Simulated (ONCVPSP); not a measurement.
## PBE ONCV dataset for Md (Z = 101), fully relativistic all-electron reference.

* Element: Md
* Generator: ONCVPSP 4.0.1
* Type: optimised norm-conserving Vanderbilt (ONCV)
* Functional: PBE
* Relativity: fully relativistic
* Frozen core: [Xe] 4f14 5d10
* Valence charge: 23
* Reference configuration: 5f13 6s2 6p6 7s1.5 7p0.5
* Partial waves: 6s+7s: rc 2.00 bohr, ncon 4, nbas 8, qcut 6 1/bohr, 2 projectors; 6p+7p: rc 2.65 bohr, ncon 4, nbas 9, qcut 4.6 1/bohr, 2 projectors; d scattering state at 0.04 Ha: rc 2.20 bohr, ncon 4, nbas 9, qcut 4.2 1/bohr, 3 projectors, debl 0.5 Ha; 5f: rc 0.90 bohr, ncon 4, nbas 7, qcut 13.1 1/bohr, 3 projectors, debl 3.8 Ha
* Local potential: polynomial inside 0.70 bohr (lpopt 5, dvloc0 4 Ha)
* Core correction: none

Open shells are filled in proportion to 2j + 1.

In the d channel the program set the typed energies aside and used 0.050, 0.550, 1.050 Ha (j = l + 1/2; the other j can differ).

All-electron outer shells of the reference configuration (PBE, scalar-relativistic, ld1.x):

```tsv
shell	level (eV)	outermost node (bohr)	outermost maximum (bohr)
5d	-142.54	0.37	0.67
6s	-63.08	0.65	1.12
6p	-26.31	0.75	1.38
5f	-6.43	0.36	0.81
7s	-4.73	1.47	3.11
7p	-1.26	1.96	4.94
```

Calculated quality:

- Cutoffs needed: 132 Ha and 239 Ha (the cutoffs (Ha) at which the residual kinetic energy of the hardest occupied pseudo-wave falls to 1 and 0.1 mHa per electron)
- Ghost test: ghosts flagged at negative energy: s at -873.3 eV, p3/2 at -479.9 eV, d5/2 at -122.2 eV, f7/2 at -69.6 eV, p1/2 at -320.5 eV and 2 more; GHOST(+) flagged for s at 36.1 eV, p3/2 at 92.2 eV; a true bound ghost makes a file unfit for plane-wave use
- Largest excitation error: +1.9 meV (all-electron minus pseudo) for 5f13 6s2 6p6 7s0 7p0, out of 4 test configurations

Generation and tests took about 13 s on one core of a shared server CPU.
